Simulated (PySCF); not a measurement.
Dipole response of Sg¹⁰⁴⁺ (seaborgium, charge +104)

1s2, closed-shell 1S. All numbers are calculated (PySCF 2.14, no relativity, point nucleus, in an even-tempered Gaussian basis (15 s from 450 bohr⁻², ratio 2.2; 7 p from 670 bohr⁻², ratio 2.4; 4 d from 2000 bohr⁻², ratio 2.4; 3 f from 3000 bohr⁻², ratio 2.4; 3 g from 4500 bohr⁻², ratio 2.4)). Coupled (time-dependent) response in atomic units; α is the mean over directions.

```
method  mean α (bohr³)  C₆ (like pair)      S(−4)
   UHF       7.226e-08       1.869e-11  3.431e-15
  PBE0       7.236e-08       1.872e-11  3.443e-15
```

S(−4) is the Cauchy moment in α(ω) = α(0) + S(−4) ω² + …

α(iu) at PBE0:

```tsv
u (hartree)	α(iu) (bohr³)
0	7.235e-08
500	7.150e-08
1000	6.908e-08
2000	6.094e-08
3000	5.116e-08
4000	4.200e-08
5000	3.432e-08
7500	2.133e-08
10000	1.413e-08
15000	7.309e-09
25000	2.921e-09
```

A single London oscillator, α(iu) = α/(1 + u²/ω²), gives C₆ = (3/4) ω α². Matching the computed C₆ needs ω = 4 × 1.872e-11 / (3 × 7.236e-08²) = 4770 hartree.

For an ion, C₆ is the dispersion term alone; charge-induced terms of lower order in 1/R come first.

A non-relativistic calculation at this Z misses sizeable relativistic shifts.
